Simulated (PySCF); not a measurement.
Molecule: SMILES [O]=[Cr](=[O])([O-])[O-], [CrO4]2-.

Bonds (- single, = double, # triple, : aromatic): O1=Cr2 1.626 Å, Cr2=O3 1.626 Å, Cr2-O4 1.625 Å, Cr2-O5 1.624 Å. Formal charges: O4 -1, O5 -1.

Total charge -2.

Geometry PBE0-D3(BJ)/def2-SVP throughout; GIAO in PySCF, gas phase, one conformer, non-relativistic; equivalent atoms averaged; functional PBE0.

(1) How do the absolute shieldings σ depend on the basis set? (ppm; last column core-seconds on shared hosts with different chips, so compare them loosely)

(2) Which nucleus moves most, in ppm?

(3) Taking the largest basis, pcSseg-2 (217 functions), as the yardstick, rank the others by their worst heavy-atom deviation.

Answers

(1) 
```csv
basis set,functions,O1/O3/O4/O5,Cr2,core-s
STO-3G,38,4.9,-197.3,2.4
6-31G,63,-515.2,-2655.5,4.6
pcSseg-0,63,-614.7,-2727.4,2.7
def2-SVP,87,-533.5,-2613.1,5.3
6-31G*,90,-467.4,-2647.0,6.1
cc-pVDZ,99,-513.7,-2996.1,8.2
pcSseg-1,113,-553.1,-2915.3,12
aug-cc-pVDZ,151,-456.7,-3105.0,10
def2-TZVP,169,-517.4,-2838.5,14
cc-pVTZ,188,-515.2,-2959.6,14
pcSseg-2,217,-511.6,-2946.3,18
```

(2) Cr2 (Cr bonded to 4 O): from -3105.0 ppm with aug-cc-pVDZ to -197.3 ppm with STO-3G. The smallest spread is 619.6 ppm, at O1/O3/O4/O5.

(3) cc-pVTZ 13.3 ppm (188 functions), pcSseg-1 41.5 ppm (113 functions), cc-pVDZ 49.8 ppm (99 functions), def2-TZVP 107.8 ppm (169 functions), aug-cc-pVDZ 158.7 ppm (151 functions), pcSseg-0 218.9 ppm (63 functions), 6-31G 290.8 ppm (63 functions), 6-31G* 299.3 ppm (90 functions), def2-SVP 333.2 ppm (87 functions), STO-3G 2749.0 ppm (38 functions).

A small basis that lands close on one nucleus may do so by chance; judge by the trend and by all nuclei.

Hardware used for the timed runs behind this: one thread of Arm Neoverse V1 or Intel Xeon Platinum 8488C (where recorded). Some machines were shared with other jobs.
